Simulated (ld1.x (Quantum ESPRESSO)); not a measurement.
# PBE PAW dataset for indium, scalar-relativistic all-electron reference.

The input file (ld1.x (Quantum ESPRESSO) 7.5):

```
&input
   title='In', zed=49., rel=1, dft='PBE', iswitch=3,
   config='[Kr] 4d10 4f-2 5s2 5p1',
   nld=4, rlderiv=3.35, eminld=-3.0, emaxld=5.0, deld=0.02
 /
 &inputp
   pseudotype=3, lpaw=.true., tm=.true., lloc=-1, rcloc=2.45,
   nlcc=.true., new_core_ps=.true., rcore=0.95,
   which_augfun='PSQ', rmatch_augfun_nc=.true.,
   file_pseudopw='In.UPF', file_wfcaegen='ae.wfc', file_wfcncgen='nc.wfc', file_beta='beta', file_chi='chi', file_wfcusgen='us.wfc'
 /
7
5S  1  0   2.00   0.00  1.70  2.00  0.0
5S  1  0   0.00   2.85  1.70  2.00  0.0
5P  2  1   1.00   0.00  2.10  2.75  0.0
5P  2  1   0.00   1.55  2.10  2.75  0.0
4D  3  2  10.00   0.00  1.60  1.85  0.0
4D  3  2   0.00   1.40  1.60  1.85  0.0
4F  4  3  -2.00   0.15  2.90  3.10  0.0
 &test
   configts(1)='4d10 5s2 5p1'
 /
```

Command:

```bash
ld1.x < In.in > In.out
```

Resulting log (shortened: banner, matrices, multipoles, cross overlaps and the repeated all-electron block are left out):

```
Program LD1 v.7.5

     !!!!!!!!!!!!!!!!!!! WARNING !!!!!!!!!!!!!!!!!!!!!!!
     Message from routine ld1_readin:
     US requires at least two energies per channel 4F
     !!!!!!!!!!!!!!!!!!!!!!!!!!!!!!!!!!!!!!!!!!!!!!!!!!!
     --------------------------- All-electron run ----------------------------

     In
     scalar relativistic calculation

     atomic number is 49.00
     dft =PBE   lsd =0 sic =0 latt =0  beta=0.20 tr2=1.0E-14
     Exchange-correlation= PBE
                           (   1   4   3   4   0   0   0)
     mesh =1241 r(mesh) = 100.30140 a.u. xmin = -7.00 dx = 0.01250
     1 Ry =  13.60569312 eV, c = 137.03599908

     n l     nl                  e(Ry)          e(Ha)          e(eV)
     1 0     1S 1( 2.00)     -2039.9100     -1019.9550    -27754.3892
     2 0     2S 1( 2.00)      -305.4337      -152.7169     -4155.6374
     2 1     2P 1( 6.00)      -274.1375      -137.0687     -3729.8300
     3 0     3S 1( 2.00)       -57.9587       -28.9793      -788.5681
     3 1     3P 1( 6.00)       -47.7106       -23.8553      -649.1352
     4 0     4S 1( 2.00)        -8.7948        -4.3974      -119.6592
     4 1     4P 1( 6.00)        -5.7424        -2.8712       -78.1300
     3 2     3D 1(10.00)       -31.8038       -15.9019      -432.7123
     4 2     4D 1(10.00)        -1.3688        -0.6844       -18.6233
     5 0     5S 1( 2.00)        -0.6035        -0.3017        -8.2110
     5 1     5P 1( 1.00)        -0.1851        -0.0926        -2.5185

     final scf error:  6.5E-15 reached in  26 iterations

     Etot =  -11763.278081 Ry,   -5881.639040 Ha, -160047.551690 eV

     Ekin =   12261.098761 Ry,    6130.549381 Ha,  166820.747093 eV
     Encl =  -28443.021702 Ry,  -14221.510851 Ha, -386987.024767 eV
     Eh   =    4737.642377 Ry,    2368.821188 Ha,   64458.908302 eV
     Exc  =    -318.997517 Ry,    -159.498758 Ha,   -4340.182318 eV

     normalization and overlap integrals

     s(1S/1S) =  1.000000  <r> =   0.0297  <r2> =    0.0012  r(max) =   0.0192
     s(2S/2S) =  1.000000  <r> =   0.1285  <r2> =    0.0195  r(max) =   0.1090
     s(2P/2P) =  1.000000  <r> =   0.1122  <r2> =    0.0154  r(max) =   0.0870
     s(3S/3S) =  1.000000  <r> =   0.3486  <r2> =    0.1390  r(max) =   0.3153
     s(3P/3P) =  1.000000  <r> =   0.3471  <r2> =    0.1399  r(max) =   0.3075
     s(4S/4S) =  1.000000  <r> =   0.8480  <r2> =    0.8143  r(max) =   0.7658
     s(4P/4P) =  1.000000  <r> =   0.9218  <r2> =    0.9725  r(max) =   0.8152
     s(3D/3D) =  1.000000  <r> =   0.3243  <r2> =    0.1250  r(max) =   0.2581
     s(4D/4D) =  1.000000  <r> =   1.1828  <r2> =    1.6828  r(max) =   0.9354
     s(5S/5S) =  1.000000  <r> =   2.6097  <r2> =    7.8334  r(max) =   2.1612
     s(5P/5P) =  1.000000  <r> =   3.7447  <r2> =   16.6771  r(max) =   2.8453

     ------------------------ End of All-electron run ------------------------

     --------------------- Generating PAW atomic setup --------------------

      Generating local potential from pseudized AE potential:
      Matching radius rcloc =   2.4500

      Local pseudo, rcloc= 2.480 Estimated cut-off energy=     4.00 Ry

      Computing core charge for nlcc:

       r > 0.96 : true rho core
      Core charge pseudized with two Bessel functions
      Integrated core pseudo-charge :  12.03
      Wfc-us  5S rcutus= 1.980  Estimated cut-off energy=    10.95 Ry
      Wfc-us  5S rcutus= 1.980  Estimated cut-off energy=    16.71 Ry
      Wfc-us  5P rcutus= 2.741  Estimated cut-off energy=     9.89 Ry
      Wfc-us  5P rcutus= 2.741  Estimated cut-off energy=    14.75 Ry
      Wfc-us  4D rcutus= 1.837  Estimated cut-off energy=    35.35 Ry
      Wfc-us  4D rcutus= 1.837  Estimated cut-off energy=    63.25 Ry
      Wfc-us  4F rcutus= 3.106  Estimated cut-off energy=    14.50 Ry

     Required augmentation: PSQ   radius:    3.100000
      Problem with multipole  7  3:  7  3 l3=  6     -0.0000246

     Q pseudized with Bessel functions
     Expected ecutrho=     180.9092 due to l1=  2   l2=  3

     Estimated PAW energy = -410.586337 Ryd

     ------------------- End of pseudopotential generation -------------------

     Computing logarithmic derivative in   3.36844
     Computing logarithmic derivative in   3.36844
     Computing the partial wave expansion
     R is outside the sphere for l=    0 j= 0.00
     R is outside the sphere for l=    0 j= 0.00
     R is outside the sphere for l=    1 j= 0.00
     R is outside the sphere for l=    1 j= 0.00
     R is outside the sphere for l=    2 j= 0.00
     R is outside the sphere for l=    2 j= 0.00
     R is outside the sphere for l=    3 j= 0.00

     ---------------------- Testing the pseudopotential ----------------------

     In
     scalar relativistic calculation

     atomic number is 49.00   valence charge is 13.00
     dft = SLA  PW   PBX  PBC   lsd =0 sic =0 latt =0  beta=0.20 tr2=1.0E-14
     mesh =1241 r(mesh) = 100.30140 xmin = -7.00 dx = 0.01250

     n l     nl             e AE (Ry)        e PS (Ry)    De AE-PS (Ry)
     3 2     4D   1(10.00)       -1.36879       -1.36879        0.00000
     1 0     5S   1( 2.00)       -0.60349       -0.60350        0.00000
     2 1     5P   1( 1.00)       -0.18511       -0.18511        0.00000

     eps = 6.1E-15  iter =  3

     Etot =  -11763.278081 Ry,   -5881.639040 Ha, -160047.551690 eV
     Etotps =  -410.586340 Ry,    -205.293170 Ha,   -5586.311738 eV

     Ekin =     220.544741 Ry,     110.272371 Ha,    3000.664068 eV
     Encl =    -415.362782 Ry,    -207.681391 Ha,   -5651.298551 eV
     Ehrt =     103.229217 Ry,      51.614609 Ha,    1404.505053 eV
     Ecxc =    -318.997516 Ry,    -159.498758 Ha,   -4340.182308 eV
     (Ecc =     -24.396198 Ry,     -12.198099 Ha,    -331.927187 eV)

     ---------------------- End of pseudopotential test ----------------------
```

Generation and configuration tests took about 1.6 s on one core of a shared server CPU.
